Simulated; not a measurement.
All-electron atom: Ac2+ in [Rn] 7s1 (the NIST ground configuration). Calculated with a radial shooting solver on a logarithmic mesh with Libxc functionals: Dirac Kohn-Sham, BLYP, spin-unpolarised, spherical densities, finite nucleus; Fermi nuclear charge, rms radius 5.6697 fm.

X-ray form factor f0, the Fourier transform of the density (f0(0) = 87):

| sin(theta)/lambda (1/angstrom) | f0 (electrons) |
|---|---|
| 0.05 | 85.798 |
| 0.1 | 82.703 |
| 0.15 | 78.685 |
| 0.2 | 74.434 |
| 0.25 | 70.284 |
| 0.3 | 66.385 |
| 0.4 | 59.500 |
| 0.5 | 53.651 |
| 0.6 | 48.560 |
| 0.8 | 40.229 |
| 1 | 33.904 |
| 1.25 | 27.792 |
| 1.5 | 23.017 |
| 2 | 16.902 |

Timing: the calculation behind this took 0.15 s of wall time on one thread (processor not recorded).
